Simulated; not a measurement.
CH6AlFO3 (SMILES CO.[OH][Al]([OH])[F]), singlet, geometry from GFN2-xTB (such geometries of metal compounds can be far from the true shape); R2SCAN/6-31G.

The program was given this input:
Input:
```yaml
crystal:
  periodic: [false, false, false]
  atoms:
    - {symbol: Al, position_ang: [-0.10456753, 0.58535539, -0.28143716]}
    - {symbol: F, position_ang: [1.51761877, 0.99942046, -0.24794890]}
    - {symbol: O, position_ang: [-1.02909123, 1.11897214, 0.98338622]}
    - {symbol: H, position_ang: [-1.26617482, 1.77531004, 1.61565823]}
    - {symbol: O, position_ang: [-0.70319170, 0.25866536, -1.80001628]}
    - {symbol: H, position_ang: [-1.02150201, 0.60480704, -2.61668071]}
    - {symbol: C, position_ang: [0.35525313, -1.96421745, 1.32557127]}
    - {symbol: O, position_ang: [0.02832602, -1.25835671, 0.14980971]}
    - {symbol: H, position_ang: [-0.27318309, -2.85285583, 1.42834696]}
    - {symbol: H, position_ang: [0.16095456, -1.28417667, 2.15151197]}
    - {symbol: H, position_ang: [1.40926177, -2.24923727, 1.33958413]}
    - {symbol: H, position_ang: [0.19158900, -1.76719323, -0.64706235]}
basis:
  gaussian:
    orbitals: 6-31G
hamiltonian:
  xc: r2scan
```

### Question
What does the program print? Leave out banner, timings and long lists.

### Answer

```
Functional definition: r2SCAN
762 factors; integrals over basis functions are off by at most 2.8e-4 eV
mean field evaluation 1: about -16570.9433 eV, gradient 9.3e1 eV
mean field evaluation 2: about -16544.2199 eV, gradient 1.5e2 eV
mean field evaluation 4: about -16585.6593 eV, gradient 8.3e0 eV
mean field evaluation 8: about -16585.7471 eV, gradient 3.9e-1 eV
mean field evaluation 16: about -16585.7475 eV, gradient 4.7e-5 eV
mean field -16585.74747504 eV, -609.5149774845 hartree, gradient 4.7e-5 eV, S^2 0.000000; 0 other end points of the search recorded, 0 dependent functions left out
reference -16585.74749058 eV, -609.5149780553 hartree; 29, 29 occupied and 41, 41 virtual orbitals, 762 factors
Total energy: -16585.74749058 eV, -609.5149780553 hartree
```
